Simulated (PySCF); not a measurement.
Constitutional and geometric isomers with formula CH6OSi. Isolated molecules, 0 K electronic values unless said otherwise. One relaxed conformer stands for each flexible species; it need not be the lowest. Strings in code marks are SMILES.

Quantity: electronic energy of isomers of CH6OSi relative to `C[SiH2]O` (C–Si–O–H torsion 70°), in kJ/mol.

Case: `OC[SiH3]` (H–O–C–Si torsion 60°). Geometry of `OC[SiH3]` (neutral, multiplicity 1, Å):

```xyz
9

O     -1.2983     0.8117    -0.8682
C     -0.8581    -0.0908     0.1578
Si     1.0141    -0.3611     0.0929
H     -0.8528     1.6554    -0.7295
H     -1.1772     0.2486     1.1541
H     -1.3808    -1.0328    -0.0290
H      1.6746     0.9700     0.1924
H      1.4737    -1.2125     1.2232
H      1.4046    -0.9886    -1.1937
```

Problem. Estimate the electronic energy of isomers of CH6OSi relative to `C[SiH2]O` (C–Si–O–H torsion 70°) that B3LYP/3-21G // r2SCAN-D4/def2-TZVP (PySCF) returns for this input.

Solution. 190.2 kJ/mol.
